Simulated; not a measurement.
Reactions of `CCOC=O`.

Calculated with an electronic-structure code (gas phase, PBE0-D4/def2-TZVP geometries, no zero-point term in ΔE). CCSD(T)/CBS is the MP2 limit (def2-TZVPP, def2-QZVPP) plus CCSD(T) − MP2 in def2-TZVPP, frozen cores. This one scheme is used for every species. For As outer-core shells are correlated without core-valence functions, which leaves a few kJ/mol of doubt a bond. Scalar relativity is left out up to krypton. Each species was taken in one conformer, which may not be the lowest.

```tsv
reaction	MP2/CBS(def2) (kJ/mol)	CCSD(T)/CBS(def2) (kJ/mol)
`CCOC=O` → `CO/C=C/O`	149	143
`CCOC=O` → `O=CO` + ethylene	83	77
`CCOC=O` + `OCO` → `O=COCO` + ethanol	9	8
`CCOC=O` + `[SiH3][AsH2]` → `C[AsH][SiH3]` + `COC=O`	-1	3
`CCOC=O` + acetylene → `C#CCOC=O` + CH₄	-9	-6
```

Largest T1 diagnostic: 0.016, for `O=CO`.

Wall times of runs on species here: PBE0-D4/def2-TZVP vibrational analysis (9 runs), 1.7 s to 4.2 min each. They ran on 2 to 4 threads of various AMD EPYC, Arm Neoverse and Intel Xeon processors (where recorded). Some shared hosts; development build.
